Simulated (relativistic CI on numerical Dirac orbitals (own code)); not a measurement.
## Radial parameters of Fr VIII

Method of calculation: Dirac-Coulomb-Breit CI, separate exchange-only KLI orbitals for each configuration, QED by a radiative potential, unscaled Slater integrals (own radial code, finite nucleus).

Slater integrals F^k, G^k are unscaled and averaged over j, outside the closed core [Xe] 4f14; ζ comes from projecting the Hamiltonian with its Breit term on Σ l·s of the shell.

- 5d¹⁰6s6p: G^1(6s,6p) = 72705, ζ(6p) = 38546 cm⁻¹; <r>(6s) = 1.607, <r^2>(6s) = 2.864, <r>(6p) = 1.857, <r^2>(6p) = 3.832 (bohr units).
- 5d¹⁰6s6d: G^2(6s,6d) = 28640, ζ(6d) = 3201.5 cm⁻¹; <r>(6s) = 1.599, <r^2>(6s) = 2.839, <r>(6d) = 2.346, <r^2>(6d) = 6.118 (bohr units).
- 5d¹⁰6s5f: G^3(6s,5f) = 45101, ζ(5f) = 502.46 cm⁻¹; <r>(6s) = 1.61, <r^2>(6s) = 2.875, <r>(5f) = 1.572, <r^2>(5f) = 2.861 (bohr units).

In this model ζ of a weakly bound d, f or g electron outside closed shells comes out too small, for d by up to a factor of two or three and at times with the wrong sign; that of an outer p electron is too small as well.

Averages of the first 10 configurations, taken without configuration mixing, which lowers the lowest level and can move excited configurations by several eV; other configurations of the list can lie among them:

```
Configuration  Parity  States  Average energy above the lowest level (eV)
      5d¹⁰6s²    even       1                                         0.7
     5d¹⁰6s6p     odd      12                                        19.5
     5d¹⁰6s6d    even      20                                        44.2
     5d¹⁰6s5f     odd      28                                        38.4
     5d¹⁰6s6f     odd      28                                        66.1
     5d⁹6s²5f     odd     140                                        78.5
     5d¹⁰6p6d     odd      60                                        64.8
     5d¹⁰6s6g    even      36                                        81.7
     5d¹⁰6s7s    even       4                                        50.0
     5d⁹6s²6p     odd      60                                        59.2
```

Cost: the calculation behind this took 2.4 s of wall time on one thread of Arm Neoverse V1. The host was shared, so the time is rough.
